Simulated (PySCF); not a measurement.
## Basis-set dependence of population analyses: `FC[SiH2]O[SiH2][SiH3]`

Compound: CH9FOSi3.
Numbering: `[F:1][CH2:2][SiH2:3][O:4][SiH2:5][SiH3:6]` (hydrogens: H7, H8 on C2; H9, H10 on Si3; H11, H12 on Si5; H13, H14, H15 on Si6)

PBE0 throughout (PySCF), one geometry, spherical d and f functions. Geometry: PBE0-D3(BJ)/def2-SVP, one conformer, isolated molecule. Atoms taken as equivalent share a column and are averaged. The first 7 of 10 kinds of atom are listed.

Mulliken charges (e):

```tsv
basis	functions	F1	C2	Si3	O4	Si5	Si6	H7/H8
STO-3G	51	-0.124	-0.221	+0.721	-0.520	+0.542	+0.323	+0.066
6-31G	84	-0.335	-0.308	+1.012	-0.956	+0.748	+0.180	+0.190
6-31G*	114	-0.333	-0.198	+0.719	-0.686	+0.542	+0.060	+0.178
def2-SVP	141	-0.284	-0.010	+0.646	-0.594	+0.487	+0.088	+0.066
6-311+G(2d,p)	240	-0.237	-0.359	+0.853	-0.915	+0.592	+0.078	+0.163
def2-TZVP	258	-0.227	-0.099	+0.342	-0.404	+0.282	-0.014	+0.120
```

IAO charges (e):

| basis | functions | F1 | C2 | Si3 | O4 | Si5 | Si6 | H7/H8 |
| --- | --- | --- | --- | --- | --- | --- | --- | --- |
| STO-3G | 51 | -0.150 | -0.358 | +0.863 | -0.689 | +0.615 | +0.350 | +0.118 |
| 6-31G | 84 | -0.299 | -0.284 | +0.851 | -0.792 | +0.605 | +0.119 | +0.160 |
| 6-31G* | 114 | -0.309 | -0.262 | +0.976 | -0.852 | +0.711 | +0.223 | +0.145 |
| def2-SVP | 141 | -0.313 | -0.258 | +0.983 | -0.847 | +0.712 | +0.232 | +0.145 |
| 6-311+G(2d,p) | 240 | -0.328 | -0.272 | +1.005 | -0.875 | +0.730 | +0.244 | +0.155 |
| def2-TZVP | 258 | -0.327 | -0.271 | +1.017 | -0.879 | +0.739 | +0.248 | +0.153 |

Hirshfeld charges (e):

```csv
basis,functions,F1,C2,Si3,O4,Si5,Si6,H7/H8
STO-3G,51,-0.096,-0.035,+0.452,-0.326,+0.372,+0.231,+0.005
6-31G,84,-0.118,-0.054,+0.404,-0.360,+0.314,+0.173,+0.051
6-31G*,114,-0.104,-0.056,+0.381,-0.310,+0.296,+0.183,+0.050
def2-SVP,141,-0.104,-0.068,+0.398,-0.294,+0.311,+0.204,+0.047
"6-311+G(2d,p)",240,-0.109,-0.070,+0.405,-0.322,+0.312,+0.200,+0.049
def2-TZVP,258,-0.104,-0.073,+0.398,-0.311,+0.308,+0.196,+0.049
```

Q: Which scheme is steadiest as the basis changes?

A: Largest range over the bases for any column: Hirshfeld 0.08 e, IAO 0.23 e, Mulliken 0.67 e. Hirshfeld charges move least and Mulliken charges most, counted in e. Without the minimal STO-3G basis the ranges are Hirshfeld 0.07, IAO 0.17, Mulliken 0.67 e.

Q: How much do the charges still move between the two largest bases, 6-311+G(2d,p) and def2-TZVP?

A: At most, over all atoms: Mulliken 0.511 e, IAO 0.011 e, Hirshfeld 0.011 e.

Q: What do the same runs give for the total energy, the frontier levels and the dipole moment?

A: 
| basis | energy (Eh) | HOMO (eV) | LUMO (eV) | μ (D) |
| --- | --- | --- | --- | --- |
| STO-3G | -1073.4998 | -3.78 | 5.90 | 0.73 |
| 6-31G | -1086.2919 | -7.72 | -0.08 | 1.71 |
| 6-31G* | -1086.4542 | -7.75 | -0.17 | 1.54 |
| def2-SVP | -1086.0792 | -7.85 | -0.20 | 1.57 |
| 6-311+G(2d,p) | -1086.6235 | -7.87 | -0.62 | 1.53 |
| def2-TZVP | -1086.6516 | -7.86 | -0.52 | 1.52 |

The dipole is fixed by the density alone, so its range of 0.98 D shows that the density itself changes with the basis, not only its division among atoms.

Wall times with 15 atoms in the input: PBE0/STO-3G NMR shielding, 4.7 s; PBE0/6-31G NMR shielding, 9 s; PBE0/6-31G* NMR shielding, 13 s; PBE0/def2-SVP NMR shielding, 14 s; PBE0/6-311+G(2d,p) NMR shielding, 34 s; PBE0/def2-TZVP NMR shielding, 38 s. They ran on one thread (processor not recorded). This isn't a like-for-like benchmark.
